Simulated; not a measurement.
Consider the ligand exchange at the Si–N bond: `F/C=N/[SiH2]F` + `O[SiH2]F` → `F[SiH2]O[SiH2]F` + `N=CF`.

Gas-phase electronic energies from the program, PBE0-D4/def2-TZVP geometries. CBS: MP2 limit from def2 TZ/QZ plus the TZ coupled-cluster correction, frozen cores. This one scheme is used for every species. Each species was taken in one conformer, which may not be the lowest.

| species | CCSD(T)/CBS(def2) energy (Eh) |
| --- | --- |
| `F/C=N/[SiH2]F` | -583.28846 |
| `O[SiH2]F` | -465.96250 |
| `F[SiH2]O[SiH2]F` | -855.55265 |
| `N=CF` | -193.72220 |

(1) Work out ΔE.

Largest T1 diagnostic among the species: 0.013.

## Answers

(1) ΔE = (-855.55265) + (-193.72220) − (-583.28846) − (-465.96250) = -0.02389 Eh = -15.0 kcal/mol.

From BLYP to BHLYP (50 % exact exchange), in def2-TZVPP and without D4, ΔE moves by −2.4 kcal/mol. Leaving LDA and LC-ωPBE aside and taking each functional with its dispersion term where it has one, the values, not all of them listed here, spread over 4.2 kcal/mol, from BHLYP-D4 to revPBE-D4. In def2-TZVPP, CCSD(T) changes the Hartree–Fock value by +2.3 kcal/mol (the triples alone add +0.6 kcal/mol) and MP2 changes it by +3.2 kcal/mol.

Wall-clock times of runs on species here (5 to 9 atoms): revPBE-D4/def2-TZVPP single point (4 runs), 0.65 to 2.6 s each; PBE0-D4/def2-TZVP vibrational analysis (4 runs), 18 s to 2.6 min each. They ran on 2 to 4 threads of Arm Neoverse V1 or Arm Neoverse V2 (where recorded). Some hosts were shared, so the times are rough. The program was a development build.
